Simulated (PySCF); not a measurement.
Choosing a molecule for a target property.

All species are isolated and taken at one optimised geometry, non-relativistic unless stated. Electronic properties by PySCF.

Dipoles, sizes and rotational constants follow the conformer. The torsions of the flexible species, by atom-mapped SMILES:
- `[CH3:1][GaH:2][CH:3]=[C:4]([CH3:5])[CH3:6]`: C1–Ga2–C3–C4 179°
- `[OH:1][SiH2:2][SiH3:3]`: H–O1–Si2–Si3 -58°
- `[CH3:1][GaH:2][CH:3]1[CH2:4][CH2:5][CH2:6]1`: C1–Ga2–C3–C4 35°

**Question.** Wanted: HOMO–LUMO gap above 8.4 eV (CAM-B3LYP/def2-SVPD) and vertical ionisation energy below 10.05 eV (ΔSCF CAM-B3LYP/def2-SVPD), at PBE0-D3(BJ)/def2-SVP geometries. Which candidate meets both?
A. `[CH3][GaH][CH]=C(C)C`
B. `[F][K]`
C. `O[SiH2][SiH3]`
D. `N#[C][Cu]<-[S]1CCCC1`

**Answer.** D. Computed values:
```csv
species,HOMO–LUMO gap,vertical ionisation energy
[F][K],7.38 eV,9.98 eV
[CH3][GaH][CH]=C(C)C,8.11 eV,9.09 eV
N#[C][Cu]<-[S]1CCCC1,8.67 eV,9.54 eV
O[SiH2][SiH3],9.60 eV,10.12 eV
```

**Question.** Wanted: lowest triplet excitation (Tamm–Dancoff) above 5.2 eV (TDA CAM-B3LYP/def2-SVPD) and static isotropic polarisability below 90 au (CAM-B3LYP/def2-SVPD), at PBE0-D3(BJ)/def2-SVP geometries. Which candidate meets both?
A. `[F][K]`
B. `O[SiH2][SiH3]`
C. `[CH3][GaH][CH]1CCC1`
D. `[CH3][GaH][CH]=C(C)C`

**Answer.** B. Computed values:
| species | lowest triplet excitation (Tamm–Dancoff) | static isotropic polarisability |
| --- | --- | --- |
| [CH3][GaH][CH]=C(C)C | 3.70 eV | 94.7 au |
| [CH3][GaH][CH]1CCC1 | 4.40 eV | 86.9 au |
| [F][K] | 4.86 eV | 15.7 au |
| O[SiH2][SiH3] | 5.56 eV | 63.5 au |

Time and hardware: 5 timed runs behind this (TDDFT CAM-B3LYP/def2-SVPD; inputs of 2 to 17 atoms) needed 3.9 s to 8.8 min of wall time each (median 6.2 min), on one thread of various Arm Neoverse and Intel Xeon processors (where recorded). Some hosts were shared with other jobs, which can slow a run.
